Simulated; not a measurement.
Q: Coulomb parameter of the 5f shell of the mendelevium ion Md3+ in the model configuration [Rn] 5f10 6d2, as a second difference U = [E(n + 1) + E(n - 1) - 2 E(n)] / (1)^2 with all orbitals relaxed. "Bare": the charge of the atom changes with n. "Screened": the 6d shell takes up the change at fixed total charge, which measures U(5f,5f) + U(6d,6d) - 2 U(5f,6d). Method: scalar-relativistic Kohn-Sham, PBEsol, spin-unpolarised, spherical densities, point nucleus; computed with a radial shooting solver on a logarithmic mesh with Libxc functionals. Estimate both.

A: U(bare) = 16.758 eV, U(screened by 6d) = 3.556 eV, against the Slater integral F0(5f,5f) = 25.170 eV with frozen orbitals.

Cost: 5 timed runs behind this took 0.23 to 0.25 s of wall time each (median 0.23 s), on one thread (processor not recorded).
